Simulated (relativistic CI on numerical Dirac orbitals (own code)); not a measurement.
# Electric-dipole transitions in Md³⁴⁺

Computed by Dirac-Coulomb-Breit CI, separate exchange-only KLI orbitals for each configuration, model QED (radiative potential, 1s self-energy scaled to tabulated hydrogen-like ionisation energies), unscaled Slater integrals (own radial code, finite nucleus).

Configurations in the expansion (outside the closed core [Kr] 4d10): 4f14 5s2 5p5, 4f14 5s 5p6, 4f14 5s2 5p4 5d, 4f14 5s 5p5 5d, 4f14 5s2 5p4 5f, 4f14 5s2 5p4 5g, 4f14 5s 5p5 5f, 4f13 5s2 5p6, 4f14 5p6 5d, 4f14 5s2 5p4 6s, 4f14 5s 5p4 5d2, 4f14 5s2 5p3 5d 5f, 4f14 5s 5p5 5g. Double excitations out of closed p, d and f shells are left out; levels of such configurations are missing from the list, as are those of other unlisted configurations, and high levels can miss mixing partners.

| λ vac (Å) | Lower | Upper | A (s⁻¹) | log gf | S velocity/length |
| --- | --- | --- | --- | --- | --- |
| 33.344 | 4f14 5s2 5p5 2P°_3/2 [1] | 4f14 5s2 5p4 6s 2P_3/2 [51] | 3.51e+12 | 0.37 | 0.92 |
| 46.099 | 4f14 5s2 5p5 2P°_3/2 [1] | 4f14 5s2 5p4 5d 2P_3/2 [21] | 3.37e+12 | 0.63 | 0.81 |
| 46.114 | 4f14 5s2 5p5 2P°_3/2 [1] | 4f14 5s2 5p4 5d 2S_1/2 [20] | 4.71e+12 | 0.48 | 0.86 |
| 46.146 | 4f14 5s2 5p5 2P°_3/2 [1] | 4f14 5s2 5p4 5d 2D_5/2 [19] | 3.56e+12 | 0.83 | 0.86 |
| 46.457 | 4f14 5s2 5p5 2P°_1/2 [3] | 4f14 5s2 5p4 5d 2D_3/2 [59] | 2.74e+12 | 0.55 | 0.85 |
| 53.110 | 4f14 5s2 5p4 5d 4F_9/2 [9] | 4f14 5s 5p5 5d 2F°_7/2 [56] | 1.22e+12 | 0.62 | 1.09 |
| 53.198 | 4f14 5s2 5p4 5d 2F_7/2 [6] | 4f14 5s 5p5 5d 2F°_5/2 [48] | 1.42e+12 | 0.56 | 1.09 |
| 55.725 | 4f14 5s2 5p4 5d 2F_7/2 [6] | 4f14 5s 5p5 5d 4F°_7/2 [45] | 9.53e+11 | 0.55 | 1.13 |
| 56.898 | 4f14 5s2 5p4 5d 4F_9/2 [9] | 4f14 5s 5p5 5d 4F°_9/2 [49] | 8.81e+11 | 0.63 | 1.15 |
| 64.144 | 4f14 5s2 5p4 5d 2G_7/2 [18] | 4f14 5s2 5p4 5f 2H°_9/2 [76] | 9.89e+11 | 0.79 | 1.14 |
| 64.518 | 4f14 5s2 5p4 5d 2F_7/2 [6] | 4f14 5s2 5p4 5f 4G°_9/2 [34] | 9.09e+11 | 0.75 | 1.14 |
| 65.075 | 4f14 5s2 5p4 5d 4D_5/2 [4] | 4f14 5s2 5p4 5f 4F°_7/2 [32] | 5.29e+11 | 0.43 | 1.11 |
| 70.241 | 4f14 5s2 5p4 5d 2G_9/2 [25] | 4f14 5s2 5p4 5f 2H°_11/2 [89] | 8.59e+11 | 0.88 | 1.14 |
| 70.278 | 4f14 5s2 5p4 5d 4F_9/2 [9] | 4f14 5s2 5p4 5f 4G°_11/2 [36] | 8.79e+11 | 0.89 | 1.13 |
| 70.507 | 4f14 5s2 5p4 5d 2F_7/2 [8] | 4f14 5s2 5p4 5f 2G°_9/2 [35] | 6.53e+11 | 0.69 | 1.11 |
| 71.902 | 4f14 5s2 5p5 2P°_1/2 [3] | 4f14 5s2 5p4 5d 2P_1/2 [29] | 1.94e+12 | 0.48 | 0.73 |
| 72.781 | 4f14 5s2 5p4 5f 4G°_11/2 [36] | 4f14 5s2 5p3 5d 5f 2I_13/2 [178] | 1.05e+12 | 1.07 | 0.74 |
| 73.535 | 4f14 5s2 5p5 2P°_1/2 [3] | 4f14 5s2 5p4 5d 2D_3/2 [28] | 1.31e+12 | 0.63 | 0.77 |
| 74.252 | 4f14 5s2 5p5 2P°_3/2 [1] | 4f14 5s2 5p4 5d 2D_5/2 [13] | 1.13e+12 | 0.75 | 0.79 |
| 75.649 | 4f14 5s2 5p5 2P°_3/2 [1] | 4f14 5s2 5p4 5d 2P_3/2 [12] | 8.08e+11 | 0.44 | 0.71 |

Terms are leading LS components. Brackets give the number of a level in order of energy, since labels repeat. The list gives strong lines, with weight on those to low levels, among the lowest 200 of 748 levels, so that lines to higher ones, which can be the strongest, are missing. Levels whose partners in the same complex of configurations lie outside the list can be far off, and so can their lines. Rates are taken at the computed energies, electric ones in the length gauge. A velocity-to-length ratio far from 1 marks an uncertain rate.

At this charge energies of transitions that change n are usually good to better than 1 %, and those within a shell (Δn = 0) to a few per cent.

Task: From the table, what is the radiative lifetime of 4f14 5s2 5p4 6s 2P_3/2?

Result: The listed rates from this level add up to about 3.51e+12 s⁻¹, 100 % of its decay; with all channels τ = 2.85e-13 s.

LS names give the leading component of a level, which can be under half, so a name can repeat, a term be missing and a line seem to break the LS rules.

Timing: the run behind this took 1.8 s of wall time on one thread of Arm Neoverse N1. The host was shared, so the time is rough.
